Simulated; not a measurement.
Relaxation path of H6S2Si2 (intended: SMILES [SiH3]SS[SiH3]) (every atom displaced at random, sigma 0.45 A). Calculation: PBE0/def2-TZVP, restricted as run.

```xyz
10

Si     0.9076    -1.1799     0.1671
S      0.9093     1.1506    -2.1138
S      0.0195     1.0684    -0.1175
Si    -2.5606     0.5666     0.2697
H      2.9122     0.8204     0.5619
H      2.8919    -1.2617    -0.2665
H      1.7104    -0.0336     0.2856
H     -3.6148    -0.2740    -0.9579
H     -2.2246     0.4326     1.3437
H     -0.9510    -1.2895     0.8276
```
Charge 0, spin multiplicity 1.

Energy above the end point at the optimiser's evaluations (trial steps that it rejected included):

(evaluation, kcal/mol): (1, 321.00); (3, 156.51); (5, 100.39); (7, 63.15); (9, 44.73); (10, 33.09); (12, 13.40); (14, 6.91); (16, 2.83); (18, 0.67); (20, 0.42); (22, 0.34); (24, 0.32); (26, 0.31); (28, 0.31); (29, 0.30); (31, 0.30); (33, 0.29); (35, 0.29); (37, 0.28); (39, 0.27); (41, 0.23); (43, 0.17); (45, 0.17); (47, 0.03); (48, 0.01); (50, 0.00); (52, 0.00); (54, 0.00); (56, 0.00)

Distances along the way (Å):

```tsv
evaluation	H5–H6	Si1–H5	Si1–H7	H5–H7
1	2.24	2.86	1.40	1.50
12	3.69	3.02	2.58	0.75
23	4.27	3.72	3.35	0.75
34	4.13	3.73	3.40	0.75
45	2.68	2.91	2.85	0.75
56	2.71	2.88	2.83	0.75
```

Outcome: it ends as a complex of H4S2Si2 + H2 (closest contact H5···H6 2.7 Å); minimum of the loosely bound pieces (C1). Distances between the pieces and their soft modes are only loosely converged. Another start of this set ends 43.2 kcal/mol lower at this level (the intended structure, SMILES [SiH3]SS[SiH3]; C2).
